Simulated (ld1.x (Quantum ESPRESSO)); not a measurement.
**Pseudopotential generation for Xe (Z = 54): ultrasoft, PBEsol, scalar-relativistic.**

Input for ld1.x (Quantum ESPRESSO) 7.5:

```
&input
   title='Xe', zed=54., rel=1, dft='PBESOL', iswitch=3,
   config='[Kr] 4d10 5s2 5p6',
   nld=3, rlderiv=1.25, eminld=-16.0, emaxld=5.0, deld=0.04
 /
 &inputp
   pseudotype=3, tm=.true., lloc=-1, rcloc=1.05,
   nlcc=.false.,
   which_augfun='PSQ', rmatch_augfun=0.65,
   file_pseudopw='Xe.UPF', file_wfcaegen='ae.wfc', file_wfcncgen='nc.wfc', file_beta='beta', file_chi='chi', file_wfcusgen='us.wfc'
 /
6
4S  1  0   2.00   0.00  0.90  1.00  0.0
5S  2  0   2.00   0.00  0.90  1.00  0.0
4P  2  1   6.00   0.00  1.00  1.15  0.0
5P  3  1   6.00   0.00  1.00  1.15  0.0
4D  3  2  10.00   0.00  0.70  0.95  0.0
4D  3  2   0.00  -3.80  0.70  0.95  0.0
 &test
   configts(1)='4s2 4p6 4d10 5s2 5p6'
 /
```

Command:

```bash
ld1.x < Xe.in > Xe.out
```

Resulting log (shortened: banner, matrices, multipoles, cross overlaps and the repeated all-electron block are left out):

```
Program LD1 v.7.5
     --------------------------- All-electron run ----------------------------

     Xe
     scalar relativistic calculation

     atomic number is 54.00
     dft =PBESOL   lsd =0 sic =0 latt =0  beta=0.20 tr2=1.0E-14
     Exchange-correlation= PBESOL
                           (   1   4  10   8   0   0   0)
     mesh =1249 r(mesh) = 100.58629 a.u. xmin = -7.00 dx = 0.01250
     1 Ry =  13.60569312 eV, c = 137.03599908

     n l     nl                  e(Ry)          e(Ha)          e(eV)
     1 0     1S 1( 2.00)     -2525.1665     -1262.5833    -34356.6409
     2 0     2S 1( 2.00)      -393.0125      -196.5063     -5347.2078
     2 1     2P 1( 6.00)      -352.6961      -176.3480     -4798.6744
     3 0     3S 1( 2.00)       -80.3693       -40.1846     -1093.4794
     3 1     3P 1( 6.00)       -67.3506       -33.6753      -916.3522
     4 0     4S 1( 2.00)       -14.4920        -7.2460      -197.1732
     4 1     4P 1( 6.00)       -10.3681        -5.1841      -141.0656
     3 2     3D 1(10.00)       -48.0342       -24.0171      -653.5382
     4 2     4D 1(10.00)        -4.3595        -2.1797       -59.3136
     5 0     5S 1( 2.00)        -1.4538        -0.7269       -19.7799
     5 1     5P 1( 6.00)        -0.6058        -0.3029        -8.2427

     final scf error:  3.4E-15 reached in  25 iterations

     Etot =  -14888.513810 Ry,   -7444.256905 Ha, -202568.549950 eV

     Ekin =   15656.123192 Ry,    7828.061596 Ha,  213012.407651 eV
     Encl =  -36042.740809 Ry,  -18021.370404 Ha, -490386.470758 eV
     Eh   =    5865.133828 Ry,    2932.566914 Ha,   79799.210985 eV
     Exc  =    -367.030021 Ry,    -183.515010 Ha,   -4993.697828 eV

     normalization and overlap integrals

     s(1S/1S) =  1.000000  <r> =   0.0267  <r2> =    0.0010  r(max) =   0.0172
     s(2S/2S) =  1.000000  <r> =   0.1147  <r2> =    0.0155  r(max) =   0.0964
     s(2P/2P) =  1.000000  <r> =   0.1003  <r2> =    0.0123  r(max) =   0.0780
     s(3S/3S) =  1.000000  <r> =   0.3066  <r2> =    0.1074  r(max) =   0.2790
     s(3P/3P) =  1.000000  <r> =   0.3045  <r2> =    0.1075  r(max) =   0.2721
     s(4S/4S) =  1.000000  <r> =   0.7168  <r2> =    0.5804  r(max) =   0.6610
     s(4P/4P) =  1.000000  <r> =   0.7651  <r2> =    0.6667  r(max) =   0.6949
     s(3D/3D) =  1.000000  <r> =   0.2810  <r2> =    0.0933  r(max) =   0.2256
     s(4D/4D) =  1.000000  <r> =   0.8774  <r2> =    0.8992  r(max) =   0.7490
     s(5S/5S) =  1.000000  <r> =   1.8597  <r2> =    3.9183  r(max) =   1.6258
     s(5P/5P) =  1.000000  <r> =   2.3092  <r2> =    6.1555  r(max) =   1.9127

     ------------------------ End of All-electron run ------------------------

     --------------------- Generating US pseudopotential ---------------------

      Generating local potential from pseudized AE potential:
      Matching radius rcloc =   1.0500

      Local pseudo, rcloc= 1.063 Estimated cut-off energy=    22.04 Ry
      Wfc-us  4S rcutus= 1.011  Estimated cut-off energy=    52.27 Ry
      Wfc-us  5S rcutus= 1.011  Estimated cut-off energy=   100.75 Ry
      Wfc-us  4P rcutus= 1.146  Estimated cut-off energy=    64.89 Ry
      Wfc-us  5P rcutus= 1.146  Estimated cut-off energy=   118.82 Ry
      Wfc-us  4D rcutus= 0.962  Estimated cut-off energy=   124.60 Ry
      Wfc-us  4D rcutus= 0.962  Estimated cut-off energy=   126.18 Ry

     Q pseudized with Bessel functions
     Expected ecutrho=     883.8309 due to l1=  2   l2=  2

     ------------------- End of pseudopotential generation -------------------

     Computing logarithmic derivative in   1.24270
     Computing logarithmic derivative in   1.24270
     Computing the partial wave expansion
     R is outside the sphere for l=    0 j= 0.00
     R is outside the sphere for l=    0 j= 0.00
     R is outside the sphere for l=    1 j= 0.00
     R is outside the sphere for l=    1 j= 0.00
     R is outside the sphere for l=    2 j= 0.00
     R is outside the sphere for l=    2 j= 0.00

     ---------------------- Testing the pseudopotential ----------------------

     Xe
     scalar relativistic calculation

     atomic number is 54.00   valence charge is 26.00
     dft =PBESOL   lsd =0 sic =0 latt =0  beta=0.20 tr2=1.0E-14
     mesh =1249 r(mesh) = 100.58629 xmin = -7.00 dx = 0.01250

     n l     nl             e AE (Ry)        e PS (Ry)    De AE-PS (Ry)
     1 0     4S   1( 2.00)      -14.49197      -14.49110       -0.00087
     2 1     4P   1( 6.00)      -10.36813      -10.36733       -0.00080
     3 2     4D   1(10.00)       -4.35947       -4.35887       -0.00060
     2 0     5S   1( 2.00)       -1.45380       -1.45361       -0.00018
     3 1     5P   1( 6.00)       -0.60583       -0.60572       -0.00011

     eps = 3.4E-15  iter = 15

     Etot =  -14888.513810 Ry,   -7444.256905 Ha, -202568.549950 eV
     Etotps =  -657.896300 Ry,    -328.948150 Ha,   -8951.135163 eV

     Ekin =     284.974605 Ry,     142.487303 Ha,    3877.277028 eV
     Encl =   -1410.990089 Ry,    -705.495045 Ha,  -19197.498154 eV
     Ehrt =     530.977902 Ry,     265.488951 Ha,    7224.322396 eV
     Ecxc =     -46.337530 Ry,     -23.168765 Ha,    -630.454208 eV
     Epseu=     -16.521189 Ry,      -8.260594 Ha,    -224.782224 eV

     ---------------------- End of pseudopotential test ----------------------
```

Generation and configuration tests took about 3.8 s on one core of a shared server CPU.

Transferability test of the new file with ld1.x, input:

```
&input
   title='Xe', zed=54., rel=1, dft='PBESOL', iswitch=2,
   config='[Kr] 4d10 5s2 5p6'
 /
 &test
   file_pseudo='Xe.UPF', nconf=8,
   configts(1)='4s2 4p6 4d10 5s2 5p6',
   configts(2)='4s2 4p6 4d10 5s2 5p5',
   configts(3)='4s2 4p6 4d10 5s2 5p4',
   configts(4)='4s2 4p6 4d10 5s2 5p3',
   configts(5)='4s2 4p6 4d10 5s2 5p5.5',
   configts(6)='4s2 4p6 4d10 5s2 5p2',
   configts(7)='4s2 4p5 4d10 5s2 5p6',
   configts(8)='4s2 4p6 4d10 5s1 5p6'
 /
```

```bash
ld1.x < Xe.test.in > Xe.test.out
```

Pseudopotential blocks of its output, shortened (energy terms left out):

```
     ---------------------- Testing the pseudopotential ----------------------

     n l     nl             e AE (Ry)        e PS (Ry)    De AE-PS (Ry)
     1 0     4S   1( 2.00)      -14.49197      -14.49110       -0.00087
     2 1     4P   1( 6.00)      -10.36813      -10.36733       -0.00080
     3 2     4D   1(10.00)       -4.35947       -4.35887       -0.00060
     2 0     5S   1( 2.00)       -1.45380       -1.45361       -0.00018
     3 1     5P   1( 6.00)       -0.60583       -0.60572       -0.00011

     eps = 6.8E-15  iter = 13

     Etot =  -14888.513810 Ry,   -7444.256905 Ha, -202568.549950 eV
     Etotps =  -657.896300 Ry,    -328.948150 Ha,   -8951.135159 eV

     ---------------------- End of pseudopotential test ----------------------

          ---------------------- Testing the pseudopotential ----------------------

     n l     nl             e AE (Ry)        e PS (Ry)    De AE-PS (Ry)
     1 0     4S   1( 2.00)      -15.23250      -15.23159       -0.00091
     2 1     4P   1( 6.00)      -11.10812      -11.10729       -0.00083
     3 2     4D   1(10.00)       -5.09740       -5.09673       -0.00067
     2 0     5S   1( 2.00)       -2.14086       -2.14064       -0.00022
     3 1     5P   1( 5.00)       -1.25162       -1.25147       -0.00014

     eps = 5.8E-15  iter = 25

     Etot =  -14887.591295 Ry,   -7443.795648 Ha, -202555.998502 eV
     Etotps =  -656.973632 Ry,    -328.486816 Ha,   -8938.581628 eV
     dEtot_ae =       0.922514 Ry
     dEtot_ps =       0.922667 Ry,   Delta E=      -0.000153 Ry

     ---------------------- End of pseudopotential test ----------------------

          ---------------------- Testing the pseudopotential ----------------------

     n l     nl             e AE (Ry)        e PS (Ry)    De AE-PS (Ry)
     1 0     4S   1( 2.00)      -16.06308      -16.06212       -0.00096
     2 1     4P   1( 6.00)      -11.93765      -11.93681       -0.00084
     3 2     4D   1(10.00)       -5.92319       -5.92244       -0.00075
     2 0     5S   1( 2.00)       -2.89354       -2.89331       -0.00023
     3 1     5P   1( 4.00)       -1.96016       -1.96000       -0.00016

     eps = 4.1E-15  iter =  9

     Etot =  -14885.990492 Ry,   -7442.995246 Ha, -202534.218471 eV
     Etotps =  -655.372516 Ry,    -327.686258 Ha,   -8916.797337 eV
     dEtot_ae =       2.523317 Ry
     dEtot_ps =       2.523783 Ry,   Delta E=      -0.000466 Ry

     ---------------------- End of pseudopotential test ----------------------

          ---------------------- Testing the pseudopotential ----------------------

     n l     nl             e AE (Ry)        e PS (Ry)    De AE-PS (Ry)
     1 0     4S   1( 2.00)      -16.96950      -16.96848       -0.00102
     2 1     4P   1( 6.00)      -12.84243      -12.84159       -0.00085
     3 2     4D   1(10.00)       -6.82239       -6.82151       -0.00088
     2 0     5S   1( 2.00)       -3.69832       -3.69810       -0.00022
     3 1     5P   1( 3.00)       -2.71899       -2.71882       -0.00017

     eps = 2.7E-15  iter = 15

     Etot =  -14883.655374 Ry,   -7441.827687 Ha, -202502.447563 eV
     Etotps =  -653.036888 Ry,    -326.518444 Ha,   -8885.019498 eV
     dEtot_ae =       4.858436 Ry
     dEtot_ps =       4.859411 Ry,   Delta E=      -0.000976 Ry

     ---------------------- End of pseudopotential test ----------------------

          ---------------------- Testing the pseudopotential ----------------------

     n l     nl             e AE (Ry)        e PS (Ry)    De AE-PS (Ry)
     1 0     4S   1( 2.00)      -14.84975      -14.84886       -0.00089
     2 1     4P   1( 6.00)      -10.72570      -10.72489       -0.00082
     3 2     4D   1(10.00)       -4.71621       -4.71558       -0.00063
     2 0     5S   1( 2.00)       -1.78796       -1.78776       -0.00020
     3 1     5P   1( 5.50)       -0.91983       -0.91970       -0.00013

     eps = 7.2E-15  iter = 17

     Etot =  -14888.133307 Ry,   -7444.066654 Ha, -202563.372954 eV
     Etotps =  -657.515741 Ry,    -328.757870 Ha,   -8945.957391 eV
     dEtot_ae =       0.380502 Ry
     dEtot_ps =       0.380559 Ry,   Delta E=      -0.000057 Ry

     ---------------------- End of pseudopotential test ----------------------

          ---------------------- Testing the pseudopotential ----------------------

     n l     nl             e AE (Ry)        e PS (Ry)    De AE-PS (Ry)
     1 0     4S   1( 2.00)      -17.94261      -17.94149       -0.00112
     2 1     4P   1( 6.00)      -13.81327      -13.81241       -0.00086
     3 2     4D   1(10.00)       -7.78569       -7.78462       -0.00106
     2 0     5S   1( 2.00)       -4.54598       -4.54581       -0.00017
     3 1     5P   1( 2.00)       -3.51924       -3.51909       -0.00015

     eps = 8.2E-15  iter = 17

     Etot =  -14880.540278 Ry,   -7440.270139 Ha, -202460.064522 eV
     Etotps =  -649.921046 Ry,    -324.960523 Ha,   -8842.626305 eV
     dEtot_ae =       7.973532 Ry
     dEtot_ps =       7.975254 Ry,   Delta E=      -0.001722 Ry

     ---------------------- End of pseudopotential test ----------------------

          ---------------------- Testing the pseudopotential ----------------------

     n l     nl             e AE (Ry)        e PS (Ry)    De AE-PS (Ry)
     1 0     4S   1( 2.00)      -15.90986      -15.90621       -0.00364
     2 1     4P   1( 5.00)      -11.75234      -11.74937       -0.00297
     3 2     4D   1(10.00)       -5.67112       -5.66840       -0.00271
     2 0     5S   1( 2.00)       -2.30387       -2.30375       -0.00012
     3 1     5P   1( 6.00)       -1.35814       -1.35795       -0.00019

     eps = 9.3E-15  iter = 17

     Etot =  -14877.472708 Ry,   -7438.736354 Ha, -202418.328116 eV
     Etotps =  -646.849376 Ry,    -323.424688 Ha,   -8800.834109 eV
     dEtot_ae =      11.041101 Ry
     dEtot_ps =      11.046923 Ry,   Delta E=      -0.005822 Ry

     ---------------------- End of pseudopotential test ----------------------

          ---------------------- Testing the pseudopotential ----------------------

     n l     nl             e AE (Ry)        e PS (Ry)    De AE-PS (Ry)
     1 0     4S   1( 2.00)      -15.33313      -15.33216       -0.00097
     2 1     4P   1( 6.00)      -11.20773      -11.20691       -0.00083
     3 2     4D   1(10.00)       -5.19323       -5.19254       -0.00069
     2 0     5S   1( 1.00)       -2.19437       -2.19414       -0.00022
     3 1     5P   1( 6.00)       -1.29370       -1.29356       -0.00014

     eps = 6.4E-15  iter = 13

     Etot =  -14886.696345 Ry,   -7443.348173 Ha, -202543.822089 eV
     Etotps =  -656.078722 Ry,    -328.039361 Ha,   -8926.405761 eV
     dEtot_ae =       1.817464 Ry
     dEtot_ps =       1.817577 Ry,   Delta E=      -0.000113 Ry

     ---------------------- End of pseudopotential test ----------------------
```
